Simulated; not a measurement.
Consider the redistribution: `OCNBF` + `[NH2][GeH3]` → `NBF` + `OC[NH][GeH3]`.

Calculated with an electronic-structure code (gas phase, PBE0-D4/def2-TZVP geometries, no zero-point term in ΔE). CCSD(T)/CBS adds triple-zeta CCSD(T) − MP2 to the extrapolated MP2 energy (def2 sets, frozen cores). This one scheme is used for every species. Functionals use def2-TZVPP. For Ge outer-core shells are correlated without core-valence functions, which leaves a few kJ/mol of doubt a bond. Scalar relativity is left out up to krypton. One conformer a species, not always the lowest.

Q: Is it downhill or uphill in electronic energy at CCSD(T)/CBS, and by how much? (Estimate.)

A: Computed: Downhill: ΔE = -1.6 kcal/mol.

Q: What do these levels give: r2SCAN-D4, PBE0-D4, ωB97X-V, ωB97M-V, B2PLYP, PBE0, CCSD/def2-TZVPP, HF/def2-QZVPP, MP2/def2-QZVPP, SCS-MP2/def2-QZVPP, HF/CBS(def2), MP2/CBS(def2)? (Best estimate.)

A: the program gave: r2SCAN-D4 -1.6, PBE0-D4 -1.3, ωB97X-V -1.5, ωB97M-V -1.5, B2PLYP -1.2, PBE0 -1.0, CCSD/def2-TZVPP -1.3, HF/def2-QZVPP -0.5, MP2/def2-QZVPP -1.8, SCS-MP2/def2-QZVPP -1.4, HF/CBS(def2) -0.4, MP2/CBS(def2) -1.8 kcal/mol.

Largest T1 diagnostic among the species: 0.012.

The D4 term adds −0.7 kcal/mol with B3LYP and −0.4 kcal/mol with PBE0; it sums over pairs of atoms, weighted by their polarisabilities, and B3LYP, whose exchange is more repulsive, gets the larger term. In def2-TZVPP, CCSD(T) changes the Hartree–Fock value by −1.0 kcal/mol (the triples alone add −0.2 kcal/mol) and MP2 changes it by −1.2 kcal/mol.

B3LYP here is the variant with VWN-RPA as its local correlation; programs differ in this.

Wall times of runs on species here (6 to 11 atoms): PBE0-D4/def2-TZVPP single point (4 runs), 0.45 to 3 s each on 2 to 4 threads; wB97X-V/def2-TZVPP single point (4 runs), 1.1 to 7.5 s each on 2 to 4 threads; PBE0-D4/def2-TZVP relaxation (4 runs), 3 to 39 s each on 2 to 4 threads; CCSD(T)/def2-QZVPP single point, 2.8 min on 2 threads. They ran on Arm Neoverse V1 or Arm Neoverse V2 (where recorded). Some hosts were shared with other jobs. The program was a development build.
